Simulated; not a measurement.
Consider the hydrogenolysis of a C–Si bond: `O[SiH](O)/C=C\[SiH2]Cl` + H₂ → `C=C[SiH](O)O` + `[SiH3]Cl`.

Gas-phase electronic energies from the program, PBE0-D4/def2-TZVP geometries. CCSD(T)/CBS adds triple-zeta CCSD(T) − MP2 to the extrapolated MP2 energy (def2 sets, frozen cores). This one scheme is used for every species. Functionals use def2-TZVPP. Each species was taken in one conformer, which may not be the lowest.

```json
{"species": "`O[SiH](O)/C=C\\[SiH2]Cl`", "r2SCAN-D4 energy (Eh)": "-1270.13294"}
{"species": "H₂", "r2SCAN-D4 energy (Eh)": "-1.17130"}
{"species": "`C=C[SiH](O)O`", "r2SCAN-D4 energy (Eh)": "-519.81090"}
{"species": "`[SiH3]Cl`", "r2SCAN-D4 energy (Eh)": "-751.49774"}
```

(1) Work out ΔE.

Largest T1 diagnostic among the species: 0.012.

Results:

(1) ΔE = (-519.81090) + (-751.49774) − (-1270.13294) − (-1.17130) = -0.00440 Eh = -2.8 kcal/mol. CCSD(T)/CBS gives -3.6 kcal/mol.

In def2-TZVPP, CCSD(T) changes the Hartree–Fock value by +8.1 kcal/mol (the triples alone add +1.7 kcal/mol) and MP2 changes it by +9.8 kcal/mol. From PBE to PBE0 (25 % exact exchange), in def2-TZVPP and without D4, ΔE moves by −0.8 kcal/mol.

Wall times of runs on species here: PBE0-D4/def2-TZVP relaxation (4 runs), 0.15 to 45 s each. They ran on 2 to 4 threads of AMD EPYC 7R13 or Arm Neoverse V2 (where recorded), plus one NVIDIA H100 GPU for one of the runs. Some shared hosts and GPUs; development build.
